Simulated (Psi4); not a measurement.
The Psi4 input:
```
memory 2 GB

molecule {
0 2
  C    -0.01669866   -0.14473260    2.05451619
  C    -0.00572650   -0.05021694    0.70569704
  C     0.00420741    0.03413279   -0.51310411
  C     0.01585773    0.13725248   -1.95067878
  H    -0.94506085   -0.19981979    2.59400011
  H     0.90273351   -0.16585290    2.61141141
  H    -0.00059800    1.18728795   -2.25276024
  H     0.91722312   -0.32377874   -2.35724285
  H    -0.86013765   -0.35645090   -2.37399048
}

set basis def2-svp
set reference uhf
set freeze_core true

energy('mp2')
print_variables()
```

Q: What is the computed MP2 correlation energy (MP2/def2-SVP (Psi4))?

A: -0.4887 Eh

Q: Predict the SCF-reference <S^2> from MP2/def2-SVP.

A: 0.939

Q: Estimate the nuclear repulsion energy that MP2/def2-SVP returns for this input.

A: 94.5882 Eh

Q: What is the computed total energy (MP2/def2-SVP)?

A: -154.6712 Eh

Q: Estimate the number of basis functions that MP2/def2-SVP returns for this input.

A: 81

These values belong to the state on which the SCF converged, which isn't shown to be the lowest.
